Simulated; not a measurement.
Values are calculated unless marked as measured or tabulated.
Es84+, configuration [Ne] 3s2 3p3.

Level of theory: scalar-relativistic Kohn-Sham, LB94 model potential, spin-polarised, spherical densities, finite nucleus; open shells are filled with parallel spins first (spin-orbit coupling, left out, can overturn this in heavy ions); Fermi nuclear charge, rms radius 5.85 fm (estimated from 0.836 A^(1/3) + 0.57 fm) (a radial shooting solver on a logarithmic mesh with Libxc functionals).

Energy parts (hartree):
part                   energy
kinetic            30951.6848
electron-nucleus  -56435.5992
Hartree             1745.0487
(The LB94 potential has no energy functional, so no total or exchange-correlation energy is given.)

Orbitals (lengths in bohr, moments of r in powers of bohr):
orbital  occ.  eigenvalue (hartree)  <1/r>
1s up       1             -5429.660  141.1
1s down     1             -5429.630  141.1
2s up       1             -1283.007  33.60
2s down     1             -1282.744  33.58
2p up       3             -1093.943  26.86
2p down     3             -1093.541  26.84
3s up       1             -513.8665  13.11
3s down     1             -512.9387  13.15
3p up       3             -459.9461  11.23
3p down     0             -458.9877  11.26

The highest occupied level is 3p up at -12515.8 eV. The spin density at the nucleus is -724 e/bohr^3 (1s -699, 2s 1357, 3s -1382). Spin moment in Bohr magnetons: 3.

The calculation behind this took 0.15 s of wall time on one thread (processor not recorded).
